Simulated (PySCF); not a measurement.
Order these species by their calculated properties.

Each SMILES stands for a single optimised conformer of the isolated species, non-relativistic unless stated. Electronic properties by PySCF.

Dipoles, sizes and rotational constants follow the conformer. The torsions of the flexible species, by atom-mapped SMILES:
- `[F:1][C:2]1=[CH:3][C@:4]([F:5])([C:6]([F:7])([F:8])[F:9])[O:10][CH2:11]1`: C3–C4–C6–F7 59°
- `[F:1]/[CH:2]=[C:3]([F:4])/[CH:5]=[CH:6]/[O:7][C:8]([F:9])([F:10])[F:11]`: C2–C3–C5–C6 -179°, C5–C6–O7–C8 4°, C6–O7–C8–F9 180°
- `[OH:1][B:2]([OH:3])[PH2:4]`: H–O1–B2–O3 -1°, H–O3–B2–O1 180°, H–P4–B2–O1 46°, H–P4–B2–O1 141°
- `[GeH3:1][O:2][BH-:3]1[NH2+:4][BH2-:5][NH2+:6]1`: Ge1–O2–B3–N4 50°
- `[CH3:1][CH2:2][CH2:3][N:4]1[BH:5][CH:6]=[CH:7][CH:8]=[C:9]1[Cl:10]`: C1–C2–C3–N4 180°, C2–C3–N4–B5 -94°
- `[CH2:1]=[CH:2][BH:3][PH2:4]`: C1–C2–B3–P4 16°, H–P4–B3–C2 45°, H–P4–B3–C2 147°
- `[CH2:1]=[CH:2][C:3]1=[N:4][CH2:5]1`: C1–C2–C3–N4 180°
- `[OH:1][c:2]1[cH:3][cH:4][c:5]([CH2:6][C:7]([F:8])([F:9])[F:10])[cH:11][cH:12]1`: C4–C5–C6–C7 -86°, C5–C6–C7–F8 180°, H–O1–C2–C3 1°
- `[CH2:1]=[CH:2][CH2:3][GaH:4][NH:5][CH3:6]`: C1–C2–C3–Ga4 103°, C2–C3–Ga4–N5 149°, C3–Ga4–N5–C6 178°

Question: Rank by lowest singlet excitation, highest first (TDDFT wB97X-D/def2-SVPD at PBE0-D3(BJ)/def2-SVP geometries).
A. `FC(=C\F)/C=C/OC(F)(F)F`
B. `[H]/N=[CH]/[GeH3]`
C. `OB(O)P`
D. `BC[SiH3]`
E. `C[S+](C)(C)=O`
F. `FC1=C[C@](F)(C(F)(F)F)OC1`

Answer: E (7.93 eV), F (7.34 eV), C (6.43 eV), D (5.98 eV), A (5.78 eV), B (4.63 eV).

By how much do the two ends of that ranking differ?

By 3.30 eV, between `C[S+](C)(C)=O` and `[H]/N=[CH]/[GeH3]`.

Question: Rank by electronic spatial extent ⟨r²⟩ about the centre of nuclear charge, highest first (wB97X-D/def2-SVPD at PBE0-D3(BJ)/def2-SVP geometries).
A. `C[S+](C)(C)=O`
B. `[H]/N=[CH]/[GeH3]`
C. `FC(O/C=C/C(F)=C/F)(F)F`
D. `BC[SiH3]`
E. `FC1=C[C@](F)(C(F)(F)F)OC1`

Answer: C (2371 bohr²), E (1508 bohr²), A (504 bohr²), B (362 bohr²), D (312 bohr²).

Give the two extremes of that set in Å².

`BC[SiH3]`: 87 Å²; `F/C=C(F)/C=C/OC(F)(F)F`: 664 Å².

Question: Rank by smallest rotational constant, lowest first (PBE0-D3(BJ)/def2-SVP).
A. `[SiH3]CB`
B. `[H]/N=[CH]/[GeH3]`
C. `OB(O)P`
D. `[GeH3][O][BH-]1[NH2+][BH2-][NH2+]1`
E. `C(=C)C1=NC1`
F. `C=CBP`
G. `CCCN1BC=CC=C1Cl`
H. `FC1=C[C@](F)(C(F)(F)F)OC1`

Answer: G (0.601 GHz), H (0.761 GHz), D (1.201 GHz), F (2.637 GHz), C (2.902 GHz), E (3.031 GHz), B (3.593 GHz), A (4.977 GHz).

Give the two extremes of that set in cm⁻¹.

`CCCN1BC=CC=C1Cl`: 0.0201 cm⁻¹; `BC[SiH3]`: 0.1660 cm⁻¹.

Question: Rank by dipole moment, highest first (PBE0/def2-SVPD at PBE0-D3(BJ)/def2-SVP geometries).
A. `Oc1ccc(CC(F)(F)F)cc1`
B. `C=C[CH2][GaH][NH]C`
C. `CCCN1BC=CC=C1Cl`
D. `C=CC1=NC1`

Answer: D (2.96 D), A (2.68 D), B (1.37 D), C (1.02 D).

Question: Rank by HOMO energy, highest first (wB97X-D/def2-SVPD at PBE0-D3(BJ)/def2-SVP geometries).
A. `C=C(C)C#N`
B. `[S+](C)(C)(C)=O`
C. `F/C=C(F)/C=C/OC(F)(F)F`
D. `FC1=C[C@](F)(C(F)(F)F)OC1`
E. `BC[SiH3]`
F. `[H]/N=[CH]/[GeH3]`

Answer: C (-8.73 eV), F (-9.31 eV), A (-9.92 eV), D (-10.37 eV), E (-10.93 eV), B (-16.09 eV).

Give the two extremes of that set in hartree.

`C[S+](C)(C)=O`: -0.591 Eh; `F/C=C(F)/C=C/OC(F)(F)F`: -0.321 Eh.

Question: Rank by HOMO–LUMO gap, highest first (wB97X-D/def2-SVPD at PBE0-D3(BJ)/def2-SVP geometries).
A. `BC[SiH3]`
B. `C[S+](C)(C)=O`
C. `F/C=C(F)/C=C/OC(F)(F)F`
D. `OB(O)P`

Answer: B (13.27 eV), A (11.41 eV), D (10.58 eV), C (9.26 eV).

By how much do the two ends of that ranking differ?

By 4.01 eV, between `C[S+](C)(C)=O` and `F/C=C(F)/C=C/OC(F)(F)F`.

The pairwise dispersion term of wB97X-D wasn't added to the energies; at a given geometry it leaves orbitals and properties as they are.

Wall time of the runs: PBE0-D3(BJ)/def2-SVP geometry optimisation (8 runs, 8 to 21 atoms), 8.4 s to 4.3 min each; TDDFT wB97X-D/def2-SVPD (7 runs, 8 to 14 atoms), 11 s to 3.4 min each; TDDFT PBE0/def2-SVPD (4 runs, 10 to 21 atoms), 33 s to 2.9 min each. They ran on 1 to 2 threads of various AMD EPYC and Intel Xeon processors (where recorded). This isn't a like-for-like benchmark. Some hosts were shared with other jobs.
